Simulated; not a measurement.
The actinium ion Ac70+, configuration [Ar] 3d1. All-electron calculation, Dirac Kohn-Sham, BLYP, spin-unpolarised, spherical densities, finite nucleus; open shells fill j = l - 1/2 first; Fermi nuclear charge, rms radius 5.6697 fm. Program: a radial shooting solver on a logarithmic mesh with Libxc functionals.

Spin-orbit splittings of the eigenvalues, e(l+1/2) - e(l-1/2), with zeta = 2 splitting/(2l+1) and mean radii in bohr:

| shell | occ. | splitting (eV) | zeta (eV) | <r> j=l-1/2 | <r> j=l+1/2 |
|---|---|---|---|---|---|
| 2p | 6 | 3297 | 2198 | 0.04797 | 0.05755 |
| 3p | 6 | 863.7 | 575.8 | 0.1366 | 0.1514 |
| 3d | 1 | 189.7 | 75.89 | 0.1291 | 0.1336 |
| 4p | 0 | 326.8 | 217.9 | 0.2722 | 0.2933 |

The calculation behind this needed 0.08 s on one thread (processor not recorded).
